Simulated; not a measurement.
# Isomers

Structures of C2H4SSi, closed shell, relaxed at PBE0-D4/def2-TZVP (vibrations not checked; lower isomers may exist, and structures with a doubtful reference or unclear bonds are left out). Program: an electronic-structure code. Basis: def2-TZVPP. Cores are frozen in the correlated methods. B3LYP uses VWN-RPA correlation.

(1) Rank them by CCSD(T) energy, lowest first, and give each one's height above the lowest. Links in brackets join atoms within 1.22 times the sum of their covalent radii (1.1 for two metals). (To be estimated.)
A.
C₂H₄SSi ([SiH2]=CC=S)
```
8
angstrom
Si -0.5484 1.2043 -0.4918
C 0.6087 0.0141 -0.0127
C 0.3153 -1.2716 0.5219
S -1.1613 -1.9196 0.7978
H -0.0490 2.4878 -1.0276
H -2.0145 1.0860 -0.4249
H 1.6580 0.2762 -0.1310
H 1.1911 -1.8772 0.7684
```
B.
C₂H₄SSi ([SiH3]C=C=S)
```
8
angstrom
Si -0.3233 0.9845 -0.4232
C -0.3389 -0.7390 0.2710
C 0.7748 -1.3282 0.5978
S 2.1286 -1.9873 0.9721
H -0.9449 0.9966 -1.7735
H -1.1017 1.8970 0.4551
H 1.0835 1.4450 -0.5098
H -1.2780 -1.2687 0.4104
```
C.
C₂H₄SSi ([SiH][C]1[CH2][SH]1)
```
8
angstrom
C -0.0652 0.8192 0.0141
S 1.0701 0.7956 1.4627
C 0.0908 -0.4809 0.6010
Si -0.1132 -2.1887 0.9907
H 2.2300 0.8557 0.7567
H 0.4489 1.0825 -0.9148
H -0.9384 1.4383 0.2216
H -1.1443 -2.3074 -0.1386
```
D.
C₂H₄SSi (C#C[SiH2]S)
```
8
angstrom
Si -0.3228 0.8131 -0.3646
C -0.3301 -0.9572 0.0630
C -0.3247 -2.1259 0.3615
S 1.6569 1.5986 -0.4628
H -0.8795 1.0053 -1.7227
H -1.1407 1.5294 0.6422
H 1.9245 1.3623 0.8329
H -0.3214 -3.1600 0.6208
```

(2) Do PBE-D4, r2SCAN-D4, PBE0-D4, B3LYP-D4, wB97M-V, HF, MP2 give the same order? (A judgement: the text doesn't fix the answer.)

No T1 diagnostic of these runs exceeds 0.024. The restricted Hartree–Fock reference is unstable towards an unrestricted one at one or more of these structures.

For scale, one of the runs: CCSD(T)/def2-TZVPP, 202 basis functions, launched by `dft run in.yaml --threads 2 --pin off --events-out ev --progress --plain --max-ram 4352MiB`. Hardware: 2 CPU threads of an Arm Neoverse V1, shared host. Wall time 92 s; peak host memory 2.4 GiB.

Answers

(1) By the calculation: D (0.00 kcal/mol), B (9.59 kcal/mol), A (29.03 kcal/mol), C (73.70 kcal/mol). Heights count from the lowest.

(2) The calculation gives: All do.
